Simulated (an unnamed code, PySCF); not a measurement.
Energy difference 2 R1 → P1, each structure at its B3LYP-D3(BJ)/def2-TZVP stationary point, reached from a drawn start (curvature not checked).
R1: CS2 (SMILES [S+]#C[S-]), charge 0, multiplicity 1.
P1, C2S4 (SMILES [S+]#C[S-].[S+]#C[S-]) (charge 0, multiplicity 1):
```xyz
6

S     -1.74601     0.00000    -1.55175
C     -1.75566     0.00000     0.00000
S     -1.74601     0.00000     1.55175
S      1.74601     1.55175     0.00000
C      1.75566     0.00000     0.00000
S      1.74601    -1.55175     0.00000
```

```
level                                                                 reaction energy (kcal/mol)  minus MP2/CBS(aug-cc-pV(T+d)Z, aug-cc-pV(Q+d)Z) + ΔCCSD(T)/aug-cc-pV(T+d)Z
--------------------------------------------------------------------  --------------------------  --------------------------------------------------------------------------
SVWN5/def2-TZVPPD                                                                          -2.54                                                                       -0.08
revPBE-D4/def2-TZVPPD                                                                      -2.70                                                                       -0.23
B97M-V/def2-TZVPPD                                                                         -1.76                                                                        0.70
B3LYP/def2-TZVPPD                                                                           1.44                                                                        3.91
B3LYP-D3(BJ)/def2-TZVPPD                                                                   -2.81                                                                       -0.34
B3LYP-D4/def2-TZVPPD                                                                       -2.77                                                                       -0.31
PBE0/def2-TZVPPD                                                                            0.19                                                                        2.65
PBE0-D3(BJ)/def2-TZVPPD                                                                    -2.37                                                                        0.10
BHLYP-D3(BJ)/def2-TZVPPD                                                                   -2.45                                                                        0.01
wB97X-V/def2-TZVPPD                                                                        -2.03                                                                        0.43
SCS-MP2/aug-cc-pV(Q+d)Z                                                                    -2.77                                                                       -0.31
CCSD/aug-cc-pV(D+d)Z                                                                       -1.78                                                                        0.68
CCSD(T)/aug-cc-pV(D+d)Z                                                                    -2.49                                                                       -0.02
MP2/CBS(aug-cc-pV(T+d)Z, aug-cc-pV(Q+d)Z) + ΔCCSD(T)/aug-cc-pV(T+d)Z                       -2.46                                                                        0.00
```

 The comparison column counts from a level with limits of its own.

P less R. No zero-point or thermal terms. One arrangement of each flexible species, with no search for the lowest. No counterpoise correction.

Cores are frozen in the correlated methods. CBS: X⁻³ extrapolation of the correlation energy, Hartree–Fock from the larger set.

The values were computed with the unnamed code with Gaussian orbitals; PySCF for the D3/D4 terms. All values are computed, each at the level named.
